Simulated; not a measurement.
All-electron atom: Ir+ in [Xe] 4f14 5d7 6s1. Method: Dirac Kohn-Sham, BLYP, spin-unpolarised, spherical densities, point nucleus; open shells fill j = l - 1/2 first; computed with a radial shooting solver on a logarithmic mesh with Libxc functionals.

Unscreened Slater integrals over Kohn-Sham orbitals (hartree). Large and small components are both included. Empty in this configuration: 6p1/2.

integral            value
F0(6s1/2,6s1/2)   0.33160
F0(6s1/2,5d5/2)   0.38734
G2(6s1/2,5d5/2)   0.10514
F0(6s1/2,5d3/2)   0.39069
G2(6s1/2,5d3/2)  0.097409
F0(6s1/2,5p3/2)   0.41221
G1(6s1/2,5p3/2)  0.033039
F0(6s1/2,6p1/2)   0.29077
G1(6s1/2,6p1/2)   0.18664
F0(5d5/2,5d5/2)   0.53169
F2(5d5/2,5d5/2)   0.27050
F4(5d5/2,5d5/2)   0.17705
F0(5d5/2,5d3/2)   0.54205
F2(5d5/2,5d3/2)   0.27590
G2(5d5/2,5d3/2)   0.27556
G4(5d5/2,5d3/2)   0.18056
F0(5d5/2,5p3/2)   0.61943
F2(5d5/2,5p3/2)   0.29844
G1(5d5/2,5p3/2)   0.35603
G3(5d5/2,5p3/2)   0.21888
F0(5d5/2,6p1/2)   0.32204
G3(5d5/2,6p1/2)  0.050348
F0(5d3/2,5d3/2)   0.55305
F2(5d3/2,5d3/2)   0.28218
F0(5d3/2,5p3/2)   0.63615
F2(5d3/2,5p3/2)   0.31224
G1(5d3/2,5p3/2)   0.37953
G3(5d3/2,5p3/2)   0.23341
F0(5d3/2,6p1/2)   0.32389
G1(5d3/2,6p1/2)  0.061932
F0(5p3/2,5p3/2)   0.77269
F2(5p3/2,5p3/2)   0.41557
F0(5p3/2,6p1/2)   0.33557
G2(5p3/2,6p1/2)  0.016291
F0(6p1/2,6p1/2)   0.26353

The calculation behind this took 0.18 s of wall time on one thread (processor not recorded).
